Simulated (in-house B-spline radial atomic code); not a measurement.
Ionisation energies with and without relativity, with size and susceptibility from the Dirac run. Dirac energy differences include first-order Breit, QED and recoil terms. NIST's values go from ground level to ground level; the uncertainty of those that are theory runs from under 0.1 % in few-electron ions to several per cent in heavy many-electron ones. Computed with a radial B-spline atomic code at the basis-set limit: non-relativistic Hartree-Fock and Dirac-Hartree-Fock, averages of the configuration (point nuclei without relativity, finite nuclei with it).

```csv
ion,configuration,configuration after,ionisation non-relativistic (eV),ionisation Dirac Breit and QED (eV),tabulated value (eV),tabulated kind,radius at density 0.001 (bohr),diamagnetic susceptibility (10⁻⁶ cm³/mol)
Au,[Xe] 4f14 5d10 6s1,[Xe] 4f14 5d10,5.916,7.655,9.225554,measured,4.285,-47.484
Hg,[Xe] 4f14 5d10 6s2,[Xe] 4f14 5d10 6s1,6.830,8.514,10.4375,measured,4.381,-49.244
Tl,[Xe] 4f14 5d10 6s2 6p1,[Xe] 4f14 5d10 6s2,5.067,4.969,6.108287,measured,4.663,-56.591
Pb,[Xe] 4f14 5d10 6s2 6p2,[Xe] 4f14 5d10 6s2 6p1,6.207,6.155,7.41668,measured,4.8,-59.221
Bi,[Xe] 4f14 5d10 6s2 6p3,[Xe] 4f14 5d10 6s2 6p2,7.357,7.351,7.285516,measured,4.804,-60.365
Po,[Xe] 4f14 5d10 6s2 6p4,[Xe] 4f14 5d10 6s2 6p3,8.532,8.576,8.41807,measured,4.748,-60.791
At,[Xe] 4f14 5d10 6s2 6p5,[Xe] 4f14 5d10 6s2 6p4,9.738,9.836,9.31751,measured,4.668,-60.812
Rn,[Xe] 4f14 5d10 6s2 6p6,[Xe] 4f14 5d10 6s2 6p5,10.978,11.139,10.7485,measured,4.578,-60.582
Fr,[Rn] 7s1,[Xe] 4f14 5d10 6s2 6p6,3.199,3.582,4.072741,measured,4.838,-84.036
Ra,[Rn] 7s2,[Rn] 7s1,3.907,4.351,5.278424,measured,5.572,-92.321
Ac,[Rn] 6d1 7s2,[Rn] 7s2,6.057,4.277,5.380235,measured,5.625,-92.229
Th,[Rn] 6d2 7s2,[Rn] 6d1 7s2,-,5.182,6.3067,measured,5.546,-90.695
Pa,[Rn] 5f2 6d1 7s2,[Rn] 5f2 7s2,6.311,4.491,5.89,semi-empirical,5.511,-88.317
U,[Rn] 5f3 6d1 7s2,[Rn] 5f3 7s2,-,4.511,6.19405,measured,5.464,-86.526
Np,[Rn] 5f4 6d1 7s2,[Rn] 5f4 6d1 7s1,4.411,5.326,6.26554,measured,5.422,-84.829
```

Run times: 58 timed runs behind this took 0.1 to 3.4 s of wall time each (median 1.7 s), on one thread (processor not recorded).
